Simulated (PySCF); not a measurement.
Finite-field polarisability of As²⁺ (arsenic, charge +2)

[Ar] 3d10 4s2 4p1, 2P determinant. All numbers are calculated (PySCF 2.14, a scalar-relativistic core potential, in aug-cc-pVTZ-PP with one added diffuse shell each of s, d, f type with ECP10MDF (7s5p5d3f, 68 functions)). Frozen: 3s2 3p6 3d10. Energy changes in a uniform field (μhartree):

```csv
axis,F (au),HF,MP2,CCSD,CCSD(T)
x,0.0043,-100.545,-98.554,-97.732,-97.685
x,0.0086,-402.214,-394.255,-390.961,-390.776
y,0.0043,-99.577,-97.942,-97.307,-97.297
y,0.0086,-398.433,-391.897,-389.356,-389.314
```

By symmetry the remaining axis equals x.

Question: Derive α along x at CCSD(T) from the two fields.

Answer: With ΔE = −αF²/2 − γF⁴/24, α = −(16 ΔE(F) − ΔE(2F))/(6F²) = 10.57 bohr³.

Question: And the mean polarisability at each level?

Answer: The components xx, yy, zz at CCSD(T) are 10.57, 10.52, 10.57, the third axis being equal by symmetry to one of the two computed. Means: HF 10.84, MP2 10.64, CCSD 10.56, CCSD(T) 10.55 bohr³.
